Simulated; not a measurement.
Reactions of CH₇BO₂Si (`C[SiH](O)BO`).

Gas-phase electronic energies from the program, PBE0-D4/def2-TZVP geometries. CBS: MP2 limit from def2 TZ/QZ plus the TZ coupled-cluster correction, frozen cores. This one scheme is used for every species. def2 core potentials past Kr. For Sn outer-core shells are correlated without core-valence functions, which leaves a few kJ/mol of doubt a bond. Each species was taken in one conformer, which may not be the lowest.

Order these by ΔE at CCSD(T)/CBS, lowest first. (Best estimate.)
A. `C[SiH](O)BO` + `C#C` → `C#CBO` + `C[SiH2]O`
B. `C[SiH](O)BO` + HCl → `C[SiH](O)Cl` + `BO`
C. `C[SiH](O)BO` + CH₃SH → `CSBO` + `C[SiH2]O`
D. `C[SiH](O)BO` + `FC(F)Cl` → `C[SiH](O)F` + `OBC(F)Cl`
E. `C[SiH](O)BO` + `[SnH4]` → `C[SiH](O)[SnH3]` + `BO`
F. `C[SiH](O)BO` + H–F → `OBF` + `C[SiH2]O`
G. `C[SiH](O)BO` + `OC(F)Cl` → `C[SiH](O)O` + `OBC(F)Cl`
H. `C[SiH](O)BO` + `[NH2][AlH2]` → `OB[NH][AlH2]` + `C[SiH2]O`

D (-255.8 kJ/mol), G (-195.5 kJ/mol), F (-181.3 kJ/mol), B (-148.2 kJ/mol), H (-135.2 kJ/mol), C (-106.1 kJ/mol), A (-82.8 kJ/mol), E (-54.1 kJ/mol).

Largest T1 diagnostic: 0.015, for `C#CBO`.

Wall-clock times of runs on species here (2 to 12 atoms): PBE0-D4/def2-TZVP relaxation (20 runs), 0.65 to 72 s each; PBE0-D4/def2-TZVP vibrational analysis (19 runs), 1.2 s to 2.6 min each. They ran on 2 to 4 threads of various AMD EPYC, Arm Neoverse and Intel Xeon processors (where recorded). Some hosts were shared with other jobs. The program was a development build.
